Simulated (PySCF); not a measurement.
Method: B3LYP-D3(BJ)/def2-TZVP (PySCF 2.14.0). Gas-phase values, no solvent. One relaxed conformer stands for a flexible species; it need not be the lowest. B3LYP has the VWN-RPA correlation part, as in Gaussian. Delta-SCF ions had no search for a lower state. Excitations are Tamm–Dancoff values on a coarser integration grid. The basis has no diffuse functions, so Rydberg states are missing or too high.

Reference species (SMILES): `C[Si@@H]1CO1` (neutral, multiplicity 1).

```
Quantity                                   Value
--------------------------------------  --------
vertical ionisation energy (Delta-SCF)   9.71 eV
T1 excitation (TDA)                      5.24 eV
HOMO                                    -7.20 eV
```

Changed species: `O=CC[SiH3]` (O–C–C–Si torsion 97°).

Predict the effect on the vertical ionisation energy (Delta-SCF), T1 excitation (TDA) and HOMO.

the vertical ionisation energy (Delta-SCF) rises by 0.13 eV, to 9.84 eV; the T1 excitation (TDA) falls by 1.53 eV, to 3.71 eV; the HOMO decreases by 0.06 eV, to -7.26 eV.
